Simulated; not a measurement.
`C[SiH](Cl)[SeH]`. The species carries charge 0 and has multiplicity 1.

Cartesian coordinates in Å:
```
C -0.084 -0.904 -0.780
Si 0.567 0.270 0.501
Cl 1.650 1.732 -0.468
Se -1.083 1.157 1.784
H -0.628 -1.719 -0.299
H -0.761 -0.388 -1.464
H 0.742 -1.321 -1.362
H 1.475 -0.379 1.474
H -1.878 1.553 0.613
```

(1) What are the harmonic wavenumbers in cm⁻¹ at PBE0-D4/def2-TZVP (finite differences of forces, unscaled)? (Estimate.)

(2) Is this a minimum?

(3) Give the ideal-gas thermochemistry at 298.15 K and 1 bar (rigid rotor, harmonic oscillator; point group C1, symmetry number 1).

(4) And at 400, 500, 600, 800 and 1000 K?

(5) Rotational constants (cm⁻¹)?

## Answers

(1) Computed: 127, 160, 169, 188, 219, 378, 533, 584, 688, 750, 775, 845, 886, 1276, 1441, 1443, 2245, 2439, 3053, 3144, 3148.

(2) Yes, all 21 modes are real.

(3) Zero-point energy 146.5 kJ/mol; H(298) − E = 167.4 kJ/mol; entropy 355.6 J/(mol·K), of which translation 172.1, rotation 118.7, vibration 64.8; G(298) − E = 61.4 kJ/mol.

(4) 
```json
{"T (K)": "400", "H − E (kJ/mol)": "178.8", "S (J/mol/K)": "388.4", "G − E (kJ/mol)": "23.4"}
{"T (K)": "500", "H − E (kJ/mol)": "191.3", "S (J/mol/K)": "416.3", "G − E (kJ/mol)": "-16.8"}
{"T (K)": "600", "H − E (kJ/mol)": "205.0", "S (J/mol/K)": "441.2", "G − E (kJ/mol)": "-59.7"}
{"T (K)": "800", "H − E (kJ/mol)": "234.7", "S (J/mol/K)": "483.8", "G − E (kJ/mol)": "-152.4"}
{"T (K)": "1000", "H − E (kJ/mol)": "267.0", "S (J/mol/K)": "519.8", "G − E (kJ/mol)": "-252.8"}
```

(5) 0.1334, 0.04591, 0.03652.

Wall-clock times of runs on this molecule (9 atoms): PBE0-D4/def2-TZVP relaxation, 17 s; PBE0-D4/def2-TZVP vibrational analysis, 85 s. They ran on 4 threads of Intel Xeon Platinum 8581C. The hosts were shared, so the times are rough. The program was a development build.
